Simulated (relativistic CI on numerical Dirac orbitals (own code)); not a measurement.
**What each ingredient does to the levels of Bk71+**

Base calculation: Dirac-Coulomb-Breit CI, orbitals from a KLI potential per configuration, a model potential for QED, unscaled Slater integrals.

CI space (outside the closed core [Ne]): 3s2 3p6 3d8, 3s2 3p5 3d9, 3s2 3p4 3d10, 3s 3p6 3d9, 3p6 3d10, 3s 3p5 3d10, 3s2 3p6 3d7 4s, 3s2 3p6 3d7 4p, 3s2 3p4 3d9 4s, 3s2 3p6 3d7 4d, 3s2 3p5 3d8 4s, 3s2 3p4 3d9 4p, 3s2 3p6 3d7 4f, 3s2 3p4 3d9 4d, 3s2 3p5 3d8 4p, 3s2 3p6 3d6 4s2, 3s 3p5 3d9 4s, 3s2 3p5 3d8 4d, 3s2 3p6 3d6 4s 4p, 3s 3p5 3d9 4p, 3s2 3p5 3d8 4f, 3s 3p6 3d8 4s, 3s2 3p6 3d7 5s, 3s2 3p6 3d6 4s 4d, 3s2 3p6 3d6 4p2, 3s 3p5 3d9 4d, 3s2 3p5 3d7 4s2, 3s2 3p6 3d7 5p, 3p6 3d9 4s, 3s2 3p6 3d6 4p 4d, 3s2 3p6 3d7 5d, 3s 3p6 3d8 4p, 3s2 3p5 3d7 4s 4p, 3s2 3p6 3d7 5f, 3s2 3p6 3d7 5g, 3p6 3d9 4p. Levels of other configurations are missing.

Variants: (1) valence Slater integrals scaled by 0.9; (2) configuration mixing switched off; (3) Breit term removed. Shifts of the energy above 3s2 3p6 3d8 3F_4, in eV, for the lowest level and the first level of each name with at least 55 % of one term (blank where a level changes its place among those of its configuration and J or its character, or is not in the variant):

```tsv
Level	Base	Δ(1)	Δ(2)	Δ(3)
3s2 3p6 3d8 3F_4	0.00	0.00	0.00	0.00
3s2 3p6 3d8 1S_0	43.92	-3.79	+1.73	-4.02
3s2 3p6 3d8 3F_3	242.58	+0.42	-0.14	+3.45
3s2 3p6 3d8 1G_4	262.27	-1.76	-0.04	+5.28
3s2 3p6 3d8 3P_1	264.95	-1.56	+0.29	+1.10
3s2 3p6 3d8 3F_2	495.33	-0.16	+0.02	+7.36
3s2 3p6 3d8 3P_0	530.84	-3.45	+1.05	+4.92
3s2 3p5 3d9 3F°_4	768.70	+2.12	-0.61	+6.53
3s2 3p5 3d9 3D°_3	805.91	-1.37	+0.23	+6.18
3s2 3p5 3d9 1P°_1	821.94	-2.80	+1.13	+4.48
3s2 3p5 3d9 3P°_0	1044.46	-1.04	+0.14	+8.21
3s2 3p4 3d10 3P_2	1582.43	-0.27	+0.81	+11.97
3s2 3p4 3d10 1S_0	1612.73	-3.27	-0.78	+10.44
3s2 3p5 3d9 3F°_2	2254.28	+0.43	-0.44	+22.59
3s 3p6 3d9 3D_3	2399.06	+0.20	+1.02	+7.81
3s 3p6 3d9 3D_1	2646.51	+0.17	+0.98	+11.08
3s2 3p4 3d10 3P_1	2817.74	+0.40	+0.65	+23.95
3s2 3p4 3d10 1D_2	2837.88	-2.43	-7.11	+24.60
3s 3p5 3d10 3P°_2	3171.27	+0.81	-1.81	+13.95
3s 3p5 3d10 1P°_1	3223.02	-4.30	-3.12	+13.23
3s2 3p6 3d7 4s 5F_4	3395.71	+1.46	-0.30	+5.24
3s2 3p6 3d7 4s 3H_6	3415.15	-0.97	-0.63	+9.49
```

At this charge energies of transitions that change n are usually good to better than 1 %, and those within a shell (Δn = 0) to a few per cent.

Ionisation energy from the two ground configurations alone: base 8854.58 eV; Breit term removed 8863.13 eV. The NIST ASD value (theoretical) is 8850 eV.

LS names give the leading component of a level, which can be under half, so a name can repeat, a term be missing and a line seem to break the LS rules.

Timing: 4 timed runs behind this took 9.1 to 15 s of wall time each, on one thread (processor not recorded).
